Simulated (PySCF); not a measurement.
C7H11BO: core ionisation energies

Compound: C₇H₁₁BO.
Numbering: `[CH:1]#[C:2][C@H:3]1[CH2:4][CH2:5][CH2:6][B:7]1[O:8][CH3:9]`

The calculation used delta-SCF UKS SCAN, pcX-2 on the ionised atom, pcseg-1 elsewhere, spin-free X2C (PySCF). Binding energies are ΔSCF values: E(core-ionised, relaxed orbitals) − E(ground state) at a fixed geometry, referred to the vacuum level.

List the computed XPS lines with their assignment.

```json
{"atom(s)": "O8", "bonded to": "C and B", "level": "O 1s", "binding energy (eV)": "538.62", "above the level's lowest (eV)": "0.00", "count": "1"}
{"atom(s)": "C9", "bonded to": "O and 3 H", "level": "C 1s", "binding energy (eV)": "292.47", "above the level's lowest (eV)": "+2.92", "count": "1"}
{"atom(s)": "C3", "bonded to": "2 C, H and B", "level": "C 1s", "binding energy (eV)": "290.38", "above the level's lowest (eV)": "+0.83", "count": "1"}
{"atom(s)": "C4", "bonded to": "2 C and 2 H", "level": "C 1s", "binding energy (eV)": "290.30", "above the level's lowest (eV)": "+0.75", "count": "1"}
{"atom(s)": "C5", "bonded to": "2 C and 2 H", "level": "C 1s", "binding energy (eV)": "290.29", "above the level's lowest (eV)": "+0.74", "count": "1"}
{"atom(s)": "C2", "bonded to": "C (triple bond) and C", "level": "C 1s", "binding energy (eV)": "290.24", "above the level's lowest (eV)": "+0.69", "count": "1"}
{"atom(s)": "C6", "bonded to": "C, 2 H and B", "level": "C 1s", "binding energy (eV)": "289.91", "above the level's lowest (eV)": "+0.36", "count": "1"}
{"atom(s)": "C1", "bonded to": "C (triple bond) and H", "level": "C 1s", "binding energy (eV)": "289.55", "above the level's lowest (eV)": "0.00", "count": "1"}
{"atom(s)": "B7", "bonded to": "O and 2 C", "level": "B 1s", "binding energy (eV)": "195.94", "above the level's lowest (eV)": "0.00", "count": "1"}
```

Lowest listed C 1s: C1, bonded to C (triple bond) and H. Highest, 2.92 eV above it: C9, bonded to O and 3 H. Summing the Pauling electronegativity differences to the bonded atoms, each weighted by its formal bond order, gives -0.35 for the lowest site and -0.16 for the highest; the largest sum, 0.00, belongs to C2, 2.23 eV below the top. The smallest sum, -1.21, belongs to C6, 0.36 eV above the lowest. The values 290.24, 290.29 and 290.30 eV lie too close for their order to be trusted.

Which effective nuclear charge Zeff reproduces each element's mean 1s value in the hydrogen-like formula E = 13.606 eV × Zeff²?

B (Z = 5): mean 195.9 eV, Zeff = 3.79, Z − Zeff = 1.21; C (Z = 6): mean 290.4 eV, Zeff = 4.62, Z − Zeff = 1.38; O (Z = 8): mean 538.6 eV, Zeff = 6.29, Z − Zeff = 1.71. Means run over the listed sites, weighted by atom count.

The unrestricted hole states depart most from a pure doublet (⟨S²⟩ = 0.75; over 0.85 named) for C 1s of C2 (0.87), which makes this value less certain. The structure is a single PBE0-D3(BJ)/def2-SVP conformer in the gas phase; no vibrational or solvent corrections.

Run time: the PySCF run behind this (20 atoms in its input) took 7 min (wall time) on one thread of Arm Neoverse N1, with a peak memory of 0.66 GiB. The host was shared with other jobs.
